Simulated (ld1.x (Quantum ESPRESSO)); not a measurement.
**Ca (Z = 20): RRKJ pseudisation with LDA (PZ), scalar-relativistic reference atom.**

calcium, norm-conserving RRKJ (Kleinman–Bylander form), made with ld1.x (Quantum ESPRESSO) 7.5 (LDA (PZ), scalar-relativistic). Core [Ar], reference 3d0 4s2 4p0. Waves: 4p (bound, empty): rc 3.75 bohr; 3d (bound, empty): rc 1.90 bohr; 4s (bound): rc 2.35 bohr. Local part: the s channel. Core correction: none.

All-electron outer shells of the reference configuration (LDA (PZ), scalar-relativistic, ld1.x):

| shell | level (eV) | outermost node (bohr) | outermost maximum (bohr) |
| --- | --- | --- | --- |
| 3s | -46.82 | 0.45 | 0.99 |
| 3p | -27.98 | 0.42 | 1.04 |
| 4s | -3.87 | 1.43 | 3.33 |
| 3d | -2.13 | – | 1.29 |
| 4p | -1.44 | 1.63 | 4.39 |

Problem. Estimate the cutoffs (Ry, on a coarse ladder) from which the occupation-weighted sum of valence levels, in a spherical-Bessel basis at the reference potential, stays within 10 and 1 mRy of its value at 400 Ry.

Solution. 12 Ry and 25 Ry. The cutoffs count occupied waves only; the empty 3d level needs 35 Ry at the loose tolerance.

Problem. What does a ghost test show?

Solution. No extra level below or beside the all-electron valence levels (p, d, s, f tested). The logarithmic derivative shows an extra or strongly shifted pseudo pole above the reference energy (s near 1.43 Ry).

Problem. Tests: 3d0 4s1 4p0; 3d0 4s1.5 4p0; 3d0 4s1 4p1; 3d1 4s0 4p0; 3d0 4s0 4p2; 3d1 4s1 4p0; 3d0.5 4s1.5 4p0. Which has the largest error in its energy relative to the reference configuration, and how large is it?

Solution. 3d1 4s0 4p0, with +773 meV (all-electron minus pseudo) on +7.80 eV.

Run time: the run behind this took 1.1 s on one thread (processor not recorded).
